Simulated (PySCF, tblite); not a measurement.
Isomers of C8H7 (doublet state), one GFN2-xTB conformer each. Single-point energies are computed at B3LYP/pcH-1 (PySCF, gas phase, no added dispersion term), electronic only. GFN2-xTB treats the open shell by occupation alone, and not every SCF solution was tested for stability.

**Question.** Rank them by B3LYP/pcH-1 energy, lowest first (kJ/mol).
A. `[CH:1]#[C:2]/[C:3]=[CH:4]\[CH2:5][CH2:6][C:7]#[CH:8]` (doublet state) with C3–C4–C5–C6 -116°, C4–C5–C6–C7 -63°
B. `[CH:1]#[C:2][C:3]#[C:4][CH:5][CH:6]1[CH2:7][CH2:8]1` (doublet state) with C4–C5–C6–C7 -146°
C. `[CH:1]#[C:2][C:3]#[C:4][CH2:5][CH:6][CH:7]=[CH2:8]` (doublet state) with C4–C5–C6–C7 119°, C5–C6–C7–C8 -179°

**Answer.** C (0.0), B (6.8), A (78.3).

Neighbours under 21 kJ/mol apart (C#CC#CC[CH]C=C and C#CC#C[CH]C1CC1) can change places with a better method, another conformer or zero-point energy. GFN2-xTB itself gives, in the same order: 45.6, 0.0, 103.4. GFN2-xTB puts C#CC#C[CH]C1CC1 lowest instead; measured from each level's own lowest isomer, the values differ by up to 45.6 kJ/mol (C#CC#CC[CH]C=C: 45.6 against 0.0).

**Question.** What happens when harmonic zero-point energies from GFN2-xTB frequencies are added?

**Answer.** 
| SMILES | ZPE (kJ/mol) | electronic (kJ/mol) | with ZPE (kJ/mol) |
| --- | --- | --- | --- |
| C#CC#CC[CH]C=C | 291.3 | 0.0 | 0.0 |
| C#CC#C[CH]C1CC1 | 295.9 | 6.8 | 11.3 |
| C#C/[C]=C\CCC#C | 290.1 | 78.3 | 77.1 |

The zero-point energies span 5.8 kJ/mol. The order is unchanged.

**Question.** As an exercise, what shares would exp(−E/RT) give at 298.15 K from these electronic energies alone (no entropy, no degeneracies)?

**Answer.** RT = 2.479 kJ/mol: C#CC#CC[CH]C=C 93.9 %, C#CC#C[CH]C1CC1 6.1 %, C#C/[C]=C\CCC#C under 0.1 %.

Wall times with 15 atoms in the input: PySCF (3 runs), 2.3 to 2.7 min each. They ran on one thread of AMD EPYC or Intel Xeon at 2.5 GHz. Each time covers all that its run computed. The hosts were shared with other jobs, which can slow a run.
